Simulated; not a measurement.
Reactions of `CN[SiH](Cl)OC`.

Gas-phase electronic energies from the program, PBE0-D4/def2-TZVP geometries. CCSD(T)/CBS adds triple-zeta CCSD(T) − MP2 to the extrapolated MP2 energy (def2 sets, frozen cores). This one scheme is used for every species. Double bonds are as drawn, so ΔE can hold a change between cis and trans. DFT in def2-TZVPP. For As outer-core shells are correlated without core-valence functions, which leaves a few kJ/mol of doubt a bond. Scalar relativity is left out up to krypton. One conformer a species, not always the lowest.

```tsv
reaction	ωB97X-V (kJ/mol)	CCSD(T)/CBS(def2) (kJ/mol)
`CN[SiH](Cl)OC` + H–F → `CN[SiH](F)OC` + HCl	-48	-44
`CN[SiH](Cl)OC` + `C/C(Cl)=C/F` → `C/C(F)=C(/C)Cl` + `CO[SiH](N)Cl`	-61	-63
`CN[SiH](Cl)OC` + `[SiH3]N[AsH2]` → `C[AsH]N[SiH3]` + `CO[SiH](N)Cl`	-56	-62
`CN[SiH](Cl)OC` + NH₃ → `CO[SiH](N)Cl` + CH₃NH₂	4	6
```

Largest T1 diagnostic: 0.011, for `[SiH3]N[AsH2]`.

Wall-clock times of runs on species here: PBE0-D4/def2-TZVP vibrational analysis (8 runs), 1.2 s to 3.5 min each. They ran on 2 to 4 threads of various AMD EPYC, Arm Neoverse and Intel Xeon processors (where recorded), plus one NVIDIA H100 GPU for one of the runs. Some shared hosts and GPUs; development build.
